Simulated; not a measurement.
Program: an electronic-structure code. Geometries: PBE0-D4/def2-TZVP. ΔE: electronic, gas phase. CCSD(T)/CBS adds triple-zeta CCSD(T) − MP2 to the extrapolated MP2 energy (def2 sets, frozen cores). This one scheme is used for every species. DFT in def2-TZVPP. Each species was taken in one conformer, which may not be the lowest. Close contacts that the SMILES don't draw, and that count in the energies: Cl···B 2.13 Å in `BC(Cl)CC`.

Reaction (substitution at a C–B bond): `BC(Cl)CC` + HCl → `CCC(Cl)Cl` + BH₃

CCSD(T)/CBS gives +83.1 kJ/mol.

Another level gave +86.0 kJ/mol. Which?
A. ωB97X-V/def2-TZVPP
B. HF/def2-TZVPP
C. CCSD(T)/def2-TZVPP
D. PBE-D4/def2-TZVPP

C. CCSD(T)/def2-TZVPP 86.0, PBE-D4 94.3, ωB97X-V 78.2, HF/def2-TZVPP 63.1 kJ/mol.

Largest T1 diagnostic among the species: 0.010.

From PBE to PBE0 (25 % exact exchange), in def2-TZVPP and without D4, ΔE moves by −3.0 kJ/mol. In def2-TZVPP, CCSD(T) changes the Hartree–Fock value by +22.9 kJ/mol (the triples alone add +2.6 kJ/mol) and MP2 changes it by +21.8 kJ/mol.

CCSD(T)/CBS has its own doubt, a few kJ/mol and more with outer-core shells, so smaller differences from it don't rank the levels.

Wall times of runs on species here (2 to 13 atoms): PBE-D4/def2-TZVPP single point (4 runs), 0.25 to 2.9 s each; CCSD(T)/def2-TZVPP single point (4 runs), 0.25 s to 3.7 min each. They ran on 2 to 4 threads of Arm Neoverse V1 (where recorded). Some hosts were shared, and the program was a development build.
